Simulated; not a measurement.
`C[S][Zn][SH]` + H₂O → `C[S][Zn][OH]` + H₂S  (formal hydrolysis of a Zn–S bond)

Isolated molecules relaxed with PBE0-D4/def2-TZVP; ΔE leaves out vibrations. CBS: MP2 limit from def2 TZ/QZ plus the TZ coupled-cluster correction, frozen cores. This one scheme is used for every species. Functionals use def2-TZVPP. Scalar relativity is left out up to krypton. One conformer a species, not always the lowest.

(1) Is it downhill or uphill in electronic energy at CCSD(T)/CBS, and by how much? (Estimate.)

(2) What do these levels give: PBE0-D4, B2PLYP, PBE, r2SCAN, SCS-MP2/def2-QZVPP, MP2/CBS(def2)? (Best estimate.)

Largest T1 diagnostic among the species: 0.015.

## Answers

(1) The calculation gave: Uphill: ΔE = +0.63 eV.

(2) Computed: PBE0-D4 0.69, B2PLYP 0.56, PBE 0.60, r2SCAN 0.60, SCS-MP2/def2-QZVPP 0.57, MP2/CBS(def2) 0.64 eV.

From PBE to PBE0 (25 % exact exchange), in def2-TZVPP and without D4, ΔE moves by +0.07 eV. In def2-TZVPP, CCSD(T) changes the Hartree–Fock value by −0.09 eV (the triples alone add −0.00 eV) and MP2 changes it by −0.07 eV.

Wall-clock times of runs on species here (3 to 8 atoms): CCSD(T)/def2-TZVPP single point (2 runs), 0.3 s each on 2 threads; PBE0-D4/def2-TZVP relaxation (4 runs), 0.6 to 59 s each on 2 to 4 threads. The processor was Intel Xeon Platinum 8488C (where recorded). Some hosts were shared with other jobs. The program was a development build.
